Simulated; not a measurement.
Results of a calculation; reference values are marked as such.
How relativity changes the ionisation of neutral plutonium ([Rn] 5f6 7s2) to Pu+ ([Rn] 5f6 7s1). Spin-unpolarised spherical Kohn-Sham, BLYP, point nucleus unless stated (finite: rms radius 5.8948 fm), a radial shooting solver on a logarithmic mesh with Libxc functionals. A level marked "c x" has the speed of light scaled by that factor and shares open shells by 2j + 1; other Dirac levels either fill j = l - 1/2 first or share by 2j + 1.

[
 {"level": "non-rel.", "E(Pu) (hartree)": "-27013.8817", "E(Pu+) (hartree)": "-27013.6888", "IE (eV)": "5.250", "HOMO": "7s", "<r> HOMO (bohr)": "4.804"},
 {"level": "scalar-rel.", "E(Pu) (hartree)": "-29572.3510", "E(Pu+) (hartree)": "-29572.1197", "IE (eV)": "6.294", "HOMO": "5f", "<r> HOMO (bohr)": "1.448"},
 {"level": "scalar-rel., finite nucleus", "E(Pu) (hartree)": "-29550.4390", "E(Pu+) (hartree)": "-29550.2080", "IE (eV)": "6.284", "HOMO": "5f", "<r> HOMO (bohr)": "1.447"},
 {"level": "Dirac, 2j+1 shares", "E(Pu) (hartree)": "-29693.3623", "E(Pu+) (hartree)": "-29693.1303", "IE (eV)": "6.311", "HOMO": "5f7/2", "<r> HOMO (bohr)": "1.495"},
 {"level": "Dirac, low j first", "E(Pu) (hartree)": "-29693.4880", "E(Pu+) (hartree)": "-29693.2574", "IE (eV)": "6.273", "HOMO": "5f5/2", "<r> HOMO (bohr)": "1.438"},
 {"level": "Dirac, 2j+1 shares, finite nucleus", "E(Pu) (hartree)": "-29670.9826", "E(Pu+) (hartree)": "-29670.7511", "IE (eV)": "6.301", "HOMO": "5f7/2", "<r> HOMO (bohr)": "1.494"},
 {"level": "Dirac, c x 1.25", "E(Pu) (hartree)": "-28546.6785", "E(Pu+) (hartree)": "-28546.4661", "IE (eV)": "5.780", "HOMO": "7s1/2", "<r> HOMO (bohr)": "4.419"},
 {"level": "Dirac, c x 1.5", "E(Pu) (hartree)": "-28023.7511", "E(Pu+) (hartree)": "-28023.5461", "IE (eV)": "5.580", "HOMO": "7s1/2", "<r> HOMO (bohr)": "4.552"},
 {"level": "Dirac, c x 5", "E(Pu) (hartree)": "-27096.4846", "E(Pu+) (hartree)": "-27096.2908", "IE (eV)": "5.274", "HOMO": "7s1/2", "<r> HOMO (bohr)": "4.784"}
]

NIST Atomic Spectra Database: 6.026 eV (measured). The relativistic part of the total energy of Pu is -2657 hartree (Dirac, 2j+1 shares, finite nucleus), 9.8 % of the non-relativistic value. Spin polarisation and multiplet splitting of open shells are left out at every level.

Beside tabulated values, note that relativity, absent from the non-relativistic runs, is large for the heavy elements, and spin-unpolarised runs miss the spin-polarisation part of the exchange energy of open shells, and scalar-relativistic runs lack spin-orbit coupling.

Time and hardware: 18 timed runs behind this took 0.15 to 0.28 s of wall time each (median 0.23 s), on one thread (processor not recorded).
